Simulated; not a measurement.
Ru4+, configuration [Kr] 4d4. Method: Dirac Kohn-Sham, exchange-only LDA, spin-unpolarised, spherical densities, point nucleus; open shells fill j = l - 1/2 first; computed with a radial shooting solver on a logarithmic mesh with Libxc functionals.

Normalised radial functions P(r) = r R(r) (large component), r in bohr:

```
   r/bohr * 4s1/2 (the largest magnitude, 1.16, reaches the edge; | marks zero)
 0.002888                             | *
 0.003761                             |  *
 0.004897                             |  *
 0.006377                             |   *
 0.008303                             |    *
  0.01081                             |    *
  0.01408                             |     *
  0.01833                             |     *
  0.02387                             |    *
  0.03108                             |  *
  0.04047                             |*
   0.0527                          *  |
  0.06862                      *      |
  0.08936                   *         |
   0.1164                    *        |
   0.1515                         *   |
   0.1973                             |    *
   0.2569                             |            *
   0.3345                             |             *
   0.4356                             |    *
   0.5672                   *         |
   0.7385     *                       |
   0.9616  *                          |
    1.252         *                   |
     1.63                  *          |
    2.123                         *   |
    2.765                            *|
      3.6                             *
    4.687                             *
```

4s1/2: eigenvalue -125.08 eV, 3 radial nodes at r = 0.0423, 0.170, 0.481 bohr, <r> = 1.00 bohr, 90 % of the charge inside 1.46 bohr.

The run behind this took 0.14 s (wall time) on one thread (processor not recorded).
